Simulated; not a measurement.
Starting geometry of a relaxation: NbF3Cl, start shape: seesaw, trans F/F.

```xyz
5

Nb    -0.1735    -0.4542     0.0000
F     -0.1735    -0.4542     2.1785
F     -0.1735    -0.4542    -2.1785
F      2.0050    -0.4542     0.0000
Cl    -1.4846     1.8167     0.0000
```
Charge 0, spin multiplicity 2.

**Question.** What does the optimisation end at, by PBE0-D3(BJ)/def2-TZVP with def2 ECPs, unrestricted?

**Answer.** After 10 energy evaluations the energy has fallen by 107.2 kcal/mol and the intended bonds are there, in a shape that is four-coordinate with largest angles of 130° and 123°. The end point (Cs): minimum.

Final distances Nb1–F2 1.853 Å, Nb1–F3 1.853 Å, Nb1–F4 1.859 Å, Nb1–Cl5 2.279 Å; angles at Nb1 101, 101, 102, 102, 123, 130°.

At the end point <S²> = 0.75. Spin–orbit coupling is left out, which matters for heavy atoms. The multiplicity was held at 2; other spin states were not compared, and one may lie lower. Bonds are judged by distance (1.2 times the sum of covalent radii, 1.32 for bridging hydrogen, 1.5 where pieces are held stiffly; atoms across a flat four-ring of two O, N, S or halogen bridges, and doubly bridged s-block atoms, are not joined).
